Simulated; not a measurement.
The numbers below are computed, except where a source is named.
Charge is removed step by step from the 3s1/2 level of the plutonium ion Pu69+, starting from [Ar] 3d7. Code: a radial shooting solver on a logarithmic mesh with Libxc functionals. Model: Dirac Kohn-Sham, PBE, spin-unpolarised, spherical densities, point nucleus; open shells fill j = l - 1/2 first.

| removed (e) | E - E(0) (eV) | eigenvalue (eV) | E minus straight line (eV) |
|---|---|---|---|
| 0 | 0.000 | -10362.9 | 0.000 |
| 0.25 | 2595.9 | -10404.7 | -15.696 |
| 0.5 | 5202.4 | -10446.5 | -20.935 |
| 0.75 | 7819.2 | -10488.4 | -15.706 |
| 1 | 10446.6 | -10530.4 | 0.000 |

Removing the whole electron costs 10446.6 eV by Delta-SCF, against 10362.9 eV from minus the eigenvalue at the starting occupation. Slater's transition state (half an electron removed) gives 10446.5 eV. Integrating minus the eigenvalue over the occupation (Janak's theorem) gives 10446.6 eV. The mean slope of the eigenvalue, de/dn, is 167 eV per electron.

Time and hardware: 5 timed runs behind this needed 0.05 s of wall time each, on one thread (processor not recorded).
